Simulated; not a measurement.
Isolated molecules relaxed with PBE0-D4/def2-TZVP; ΔE leaves out vibrations. CCSD(T)/CBS adds triple-zeta CCSD(T) − MP2 to the extrapolated MP2 energy (def2 sets, frozen cores). Functionals use def2-TZVPP. For Se outer-core shells are correlated without core-valence functions, which leaves a few kJ/mol of doubt a bond. Scalar relativity is left out up to krypton. One conformer a species, not always the lowest.

`CCOCC#N` + H₂Se → `N#CC[SeH]` + `CCO`  (substitution at a C–O bond)

`CCOCC#N`:

Cartesian coordinates in Å:
```
C -1.180 0.521 1.033
C -0.195 1.031 0.004
O -0.123 0.227 -1.166
C 0.441 -1.034 -0.982
C 1.835 -0.980 -0.518
N 2.919 -0.930 -0.141
H -2.168 0.385 0.589
H -0.864 -0.425 1.479
H -1.265 1.246 1.845
H 0.806 1.138 0.441
H -0.501 2.013 -0.361
H -0.124 -1.653 -0.273
H 0.419 -1.538 -1.950
```

H₂Se:

Cartesian coordinates in Å:
```
Se -0.340 0.593 0.036
H -0.387 -0.564 -0.864
H 0.727 -0.029 0.828
```

`N#CC[SeH]`:

```xyz
7

N     0.633    1.955    1.472
C     0.226    1.042    0.902
C    -0.274   -0.102    0.178
Se    0.877   -0.425   -1.389
H    -1.292    0.093   -0.158
H    -0.259   -0.980    0.823
H     0.089   -1.584   -1.827
```

`CCO`:

Z-matrix (Å, degrees):
```
C
C 1 1.513
H 1 1.092 2 110.6
H 1 1.093 2 110.8 3 120.4
H 1 1.095 2 111.1 3 -120.1
O 2 1.413 1 112.9 3 56.8
H 2 1.099 1 110.2 3 -178.8
H 2 1.093 1 110.3 3 -60.9
H 6 0.961 2 108.2 1 58.8
```

```
             level  ΔE (eV)
         r2SCAN-D4    -0.24
           PBE0-D4    -0.28
           ωB97X-V    -0.21
            r2SCAN    -0.25
              PBE0    -0.29
    MP2/def2-TZVPP    -0.34
CCSD(T)/def2-TZVPP    -0.26
     HF/def2-QZVPP    -0.21
```

What does CCSD(T)/CBS give? (An estimate is asked.)

Computed: -0.29 eV. The listed levels differ from it by 0.05, 0.01, 0.08, 0.04, 0.00, -0.05, 0.03, 0.08 eV.

Largest T1 diagnostic among the species: 0.012.

In def2-TZVPP, CCSD(T) changes the Hartree–Fock value by −0.05 eV (the triples alone add −0.00 eV) and MP2 changes it by −0.13 eV.

CCSD(T)/CBS has its own doubt, a few kJ/mol and more with outer-core shells, so smaller differences from it don't rank the levels.

Wall-clock times of runs on species here (3 to 13 atoms): PBE0-D4/def2-TZVPP single point (4 runs), 0.56 to 9 s each on 2 threads, plus one NVIDIA H100 GPU for one of the runs; wB97X-V/def2-TZVPP single point (4 runs), 1.3 to 10 s each on 2 threads, plus one NVIDIA H100 GPU for one of the runs; PBE0-D4/def2-TZVP relaxation (4 runs), 3.7 to 33 s each on 2 threads, plus one NVIDIA H100 GPU for one of the runs; PBE0-D4/def2-TZVP vibrational analysis (3 runs), 4.5 to 93 s each on 2 threads. They ran on AMD EPYC 7R13 or Arm Neoverse V2 (where recorded). Some hosts and some GPUs were shared, so the times are rough. The program was a development build.
